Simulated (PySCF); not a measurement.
## One elementary step

Start structure (CH$_{3}$BF$_{2}$O, closed shell), relaxed at PBE0-D4/def2-TZVP:

```json
{"atom": "B1", "x (Å)": "-0.3108", "y (Å)": "-1.1347", "z (Å)": "-0.1434"}
{"atom": "H2", "x (Å)": "0.6019", "y (Å)": "-1.9031", "z (Å)": "-0.0220"}
{"atom": "F3", "x (Å)": "-0.5543", "y (Å)": "-0.6419", "z (Å)": "-1.3854"}
{"atom": "F4", "x (Å)": "-1.3992", "y (Å)": "-1.2875", "z (Å)": "0.6284"}
{"atom": "O5", "x (Å)": "0.4374", "y (Å)": "0.3241", "z (Å)": "0.6621"}
{"atom": "C6", "x (Å)": "0.6199", "y (Å)": "1.3338", "z (Å)": "0.0224"}
{"atom": "H7", "x (Å)": "0.3373", "y (Å)": "1.3883", "z (Å)": "-1.0363"}
{"atom": "H8", "x (Å)": "1.0742", "y (Å)": "2.2063", "z (Å)": "0.5092"}
```

The step: BHF₂ ([F][BH][F]) + CH₂O ([CH2][O]) → CH₃BF₂O ([CH3][O][B]([F])[F]); bonds formed: H2–C6; dative contacts that become bonds: B1–O5; bonds broken: B1–H2. Program: PySCF 2.14 with density fitting (its default auxiliary sets; JK sets also for MP2 and CCSD(T)). Basis: def2-TZVPP and def2-QZVPP. Cores are frozen in the correlated methods. Extrapolation: Hartree–Fock as exp(−7.88 √X), correlation as X^−2.97. Energies below are by CCSD(T) at an estimated basis limit (MP2 extrapolated from triple and quadruple zeta, plus CCSD(T) − MP2 in triple zeta).

**Question.** What are the electronic barrier and the energy of the step, from the start structure to the end structure? (Judge from chemistry; the value comes from the calculation.)

**Answer.** The calculation gives: Barrier 1.143 eV; step energy -2.148 eV (downhill); reverse barrier, their difference, 3.291 eV. Barrier and step energy count from the start structure, the reverse barrier from the end structure.

The saddle point: One imaginary mode of 546i cm⁻¹.
```
 pair  start (Å)  saddle (Å)  end (Å)
B1–O5       1.83        1.82     1.34
H2–C6       3.24        1.82     1.09
B1–H2       1.20        1.25     3.10
```

Zero-point energy (harmonic, PBE0-D4): ZPE is 1.322 eV at the start and 1.287 eV at the saddle, so the barrier goes from 1.143 to 1.108 eV.

T1 diagnostic: at most 0.016.

Labels in which every atom is bracketed show which atoms are joined, not bond orders.

For scale, one of the runs: CCSD(T)/def2-TZVPP, 197 basis functions, launched by `OMP_NUM_THREADS=4 python run.py`. The run took 12 min on 4 CPU threads of an Intel Xeon (shared host), with 3.1 GiB of host memory at its peak.
